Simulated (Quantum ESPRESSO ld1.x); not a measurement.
Po53+, 31 electrons, occupied as [Ar] 3d10 4s2 4p1 (the NIST ground configuration).

Calculated with ld1.x of Quantum ESPRESSO 7.5: Dirac Kohn-Sham, BLYP, spin-unpolarised, spherical densities, point nucleus; open shells are shared between the two j in proportion to 2j + 1.

Energy parts (hartree):
part                     energy
total                 -20080.09
kinetic                23935.04
electron-nucleus      -47275.58
Hartree                 3553.44
exchange-correlation    -292.98

Orbitals (lengths in bohr, moments of r in powers of bohr; r(max) is where P^2 peaks; r(90%) holds 90 % of the orbital's charge):
orbital      occ.  eigenvalue (hartree)      <r^2>  r(max)      <r>  r(90%)
1s1/2           2              -3532.15  0.0003351  0.0094  0.01553  0.0285
2s1/2           2              -725.182   0.004994   0.055  0.06452   0.101
2p1/2           2              -701.681   0.003500   0.041  0.05279  0.0885
2p3/2           4              -610.975   0.004667   0.048  0.06192   0.101
3s1/2           2              -252.429    0.03128   0.154   0.1651   0.243
3p1/2           2              -242.120    0.02824   0.143   0.1556   0.234
3p3/2           4              -220.857    0.03389   0.159   0.1710   0.255
3d3/2           4              -204.591    0.02548   0.123   0.1478   0.228
3d5/2           6              -200.026    0.02698   0.127   0.1525   0.234
4s1/2           2              -123.704     0.1206   0.324   0.3271   0.463
4p1/2    0.333333              -119.215     0.1177   0.319   0.3218   0.460
4p3/2    0.666667              -111.905     0.1338   0.343   0.3436   0.490
4d3/2           0              -105.064     0.1238   0.324   0.3287   0.478
4d5/2           0              -103.481     0.1282   0.329   0.3347   0.486
5s1/2           0              -73.6615     0.3400   0.572   0.5511   0.765

The highest occupied level is 4p3/2 at -3045.1 eV. The density falls to 0.001 e/bohr^3 at r = 0.82 bohr. Summed over all electrons, <r^2> = 0.9243 bohr^2, which gives a Langevin (diamagnetic) susceptibility term of -0.732 x 10^-6 cm^3/mol. For comparison, the ionisation energy in NIST's Atomic Spectra Database is 3268 eV (theoretical). In exact Kohn-Sham theory the highest level is minus the ionisation energy; the functional's error, spin-orbit coupling or QED terms that a run lacks, the filling of open shells and the uncertainty of a tabulated value can all part the two.

Beside tabulated values, note that spin-unpolarised runs miss the spin-polarisation part of the exchange energy of open shells.

Run time: the calculation behind this needed 1 s of wall time on one thread (processor not recorded).
